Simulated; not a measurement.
Isomers of C3H7FGe, relaxed with PBE0-D4/def2-TZVP; electronic energies, one conformer each and not always the lowest. Functionals use def2-TZVPP; CBS adds triple-zeta CCSD(T) − MP2 to the MP2 limit of def2-TZVPP and def2-QZVPP.

Outer-core shells of Ge are correlated without core-valence functions. Scalar relativity is left out up to krypton. Spin–orbit coupling is left out.

Question: Order them by energy at frozen-core CCSD(T)/CBS, lowest first. (Estimate.)
A. `C[CH](C)[Ge][F]`
B. `[F][GeH]1[CH2]C[CH2]1`
C. `F[C@H]1C[C@@H]1[GeH3]`
D. `C=[C](F)[GeH2][CH3]`
E. `C/[C]([GeH3])=C\F`
F. `C[C]1(F)[CH2][GeH2]1`
G. `C=[C](C)[GeH2][F]`

Answer: A (0.0 kJ/mol), B (7.9 kJ/mol), G (27.2 kJ/mol), D (141.9 kJ/mol), E (157.1 kJ/mol), C (202.1 kJ/mol), F (211.6 kJ/mol).

Question: How do r2SCAN-D4, HF/CBS(def2), PBE0-D4, B2PLYP place them (kJ/mol, against `C[CH](C)[Ge][F]`)? (An estimate is asked.)

Answer: The calculation gave: 
```json
{"isomer": "`C[C]1(F)[CH2][GeH2]1`", "r2SCAN-D4": "196.7", "HF/CBS(def2)": "236.2", "PBE0-D4": "201.4", "B2PLYP": "218.9"}
{"isomer": "`C=[C](F)[GeH2][CH3]`", "r2SCAN-D4": "129.3", "HF/CBS(def2)": "128.5", "PBE0-D4": "138.9", "B2PLYP": "138.5"}
{"isomer": "`[F][GeH]1[CH2]C[CH2]1`", "r2SCAN-D4": "3.0", "HF/CBS(def2)": "13.1", "PBE0-D4": "3.3", "B2PLYP": "14.1"}
{"isomer": "`F[C@H]1C[C@@H]1[GeH3]`", "r2SCAN-D4": "184.1", "HF/CBS(def2)": "189.8", "PBE0-D4": "182.9", "B2PLYP": "202.0"}
{"isomer": "`C=[C](C)[GeH2][F]`", "r2SCAN-D4": "21.7", "HF/CBS(def2)": "2.8", "PBE0-D4": "32.2", "B2PLYP": "24.3"}
{"isomer": "`C/[C]([GeH3])=C\\F`", "r2SCAN-D4": "143.3", "HF/CBS(def2)": "141.0", "PBE0-D4": "150.1", "B2PLYP": "153.7"}
```

Wall times of runs on species here (12 atoms): PBE0-D4/def2-TZVPP single point (7 runs), 3.3 to 4 s each; MP2/def2-QZVPP single point (7 runs), 32 to 49 s each; PBE0-D4/def2-TZVP relaxation (7 runs), 28 s to 1.7 min each; CCSD(T)/def2-TZVPP single point (7 runs), 3.9 to 6.8 min each. They ran on 4 threads of Arm Neoverse V1 or Intel Xeon Platinum 8488C (where recorded). Some hosts were shared, so the times are rough. The program was a development build.
